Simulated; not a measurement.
Cost and result up the ladder for Ga(OMe)3 (C₃H₉GaO₃) (16 atoms). Total charge 0; singlet. Geometry: PBE-D4/def2-SVP.

```tsv
atom	x (Å)	y (Å)	z (Å)
Ga1	0.000	0.001	0.000
O2	-1.169	0.325	-1.317
C3	-1.091	1.491	-2.121
H4	-0.251	2.169	-1.852
H5	-2.037	2.074	-2.038
H6	-0.967	1.207	-3.191
O7	-0.147	-1.491	0.980
C8	-1.176	-2.441	0.753
H9	-1.856	-2.176	-0.088
H10	-1.800	-2.554	1.669
H11	-0.730	-3.436	0.527
O12	1.315	1.169	0.340
C13	2.267	0.950	1.368
H14	2.260	1.807	2.079
H15	3.291	0.884	0.934
H16	2.090	0.021	1.956
```

The program on 4 threads of Arm Neoverse V2 on a shared host. Times are rough, and most runs start from the orbitals of an earlier one. PBE0-D4/def2-TZVP serves as the yardstick here, not as an exact answer. Differences are given only for rows in sets of like size (and for xTB, whose basis is part of the method), since another set adds its own error. Binding counts from free atoms at the same level (Ga doublet, O triplet, C triplet, H doublet; other spins of the atoms weren't run), without zero-point energy or a counterpoise term.

The 6-31G sets use Cartesian d functions. B3LYP takes the VWN-RPA correlation. Correlated methods freeze 15 core orbitals; core or outer-core shells of Ga are correlated, in sets that lack core-valence functions. The rows differ in basis, and correlated rows in double-zeta sets carry the largest basis error.

Correlated methods converge slowly with the basis, most of all in double-zeta sets.

| level | functions | wall time | binding energy per atom (eV) | difference from PBE0-D4/def2-TZVP (eV) |
| --- | --- | --- | --- | --- |
| HF/6-31G | 101 | 0.75 s | 2.57 | – |
| PBE-D4/def2-SVP | 161 | 1.9 s | 4.00 | – |
| B3LYP-D4/6-31G | 101 | 1.9 s | 3.78 | – |
| PBE0-D4/def2-SVP | 161 | 3 s | 3.90 | – |
| revPBE-D4/def2-TZVP | 288 | 3.4 s | 3.86 | -0.02 |
| PBE-D4/def2-TZVP (with forces) | 288 | 4.1 s | 3.96 | 0.09 |
| PBE0-D4/def2-TZVP | 288 | 6.5 s | 3.87 | 0.00 |
| BHLYP-D4/def2-TZVP | 288 | 7 s | 3.73 | -0.14 |
| r2SCAN-D4/def2-TZVP | 288 | 7.5 s | 3.89 | 0.02 |
| MP2/def2-TZVP | 288 | 7.5 s | 3.84 | -0.03 |
| CCSD(T)/def2-SVP | 161 | 73 s | 3.71 | – |
